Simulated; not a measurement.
Born–Oppenheimer molecular dynamics of B2H5NOSi (10 atoms, charge 0, multiplicity 1). It starts at the highest image of a converged band. Of that band: Neighbouring images differ by up to 2.1 eV, so the band resolves the path poorly. A vibrational analysis at the climbing image gives one clearly imaginary mode, 1255i cm⁻¹: a first-order saddle point.

These are results of RKS PBE-D4/def2-SVP, not measurements.

```yaml
ensemble: NVE (velocity Verlet)
time_step: 0.5 fs
steps_asked: 200
starting_velocities_drawn_for: 300 K
seed: 11926
```

First frame:

```xyz
10
Properties=species:S:1:pos:R:3
O 0.089 0.625 2.397
Si 0.763 0.285 0.599
B 0.160 -1.344 -0.414
N 0.018 -0.593 -1.636
B -0.395 0.637 -1.008
H -0.320 1.518 2.386
H 1.348 0.883 1.983
H -0.166 -2.505 -0.275
H -0.151 -0.929 -2.590
H -1.263 1.372 -1.439
```

(1) How far do the bonds stretch over the last three quarters of this one trajectory? (Pairs bonded in most of those frames.)

## Answers

(1) 
```json
{"bond": "O1–H6", "mean (Å)": "0.982", "spread (Å)": "0.027", "shortest": "0.93", "longest": "1.03"}
{"bond": "O1–H7", "mean (Å)": "0.986", "spread (Å)": "0.041", "shortest": "0.92", "longest": "1.06"}
{"bond": "Si2–B3", "mean (Å)": "2.021", "spread (Å)": "0.048", "shortest": "1.93", "longest": "2.08"}
{"bond": "Si2–B5", "mean (Å)": "2.009", "spread (Å)": "0.046", "shortest": "1.94", "longest": "2.09"}
{"bond": "B3–N4", "mean (Å)": "1.443", "spread (Å)": "0.014", "shortest": "1.42", "longest": "1.47"}
{"bond": "B3–B5", "mean (Å)": "2.014", "spread (Å)": "0.076", "shortest": "1.89", "longest": "2.14"}
{"bond": "B3–H8", "mean (Å)": "1.217", "spread (Å)": "0.028", "shortest": "1.17", "longest": "1.26"}
{"bond": "N4–B5", "mean (Å)": "1.451", "spread (Å)": "0.015", "shortest": "1.41", "longest": "1.48"}
{"bond": "N4–H9", "mean (Å)": "1.027", "spread (Å)": "0.005", "shortest": "1.02", "longest": "1.04"}
{"bond": "B5–H10", "mean (Å)": "1.220", "spread (Å)": "0.051", "shortest": "1.14", "longest": "1.30"}
```

Mean temperature of the second half: 545 K. The conserved energy stayed within 0.24 meV per atom of its start (net change 0.051 meV per atom), so the integration is sound. The system heated up, since it started high on the potential surface and ran downhill. A run of 0.1 ps of so small a system gives no equilibrium averages. The orbitals stay closed-shell, which can raise the energy where a bond breaks towards radicals; this wasn't checked here.

Time of the run: 3.2 min on 2 threads of AMD EPYC 9R14 (Zen 4) (shared host), peak memory 0.17 GiB.
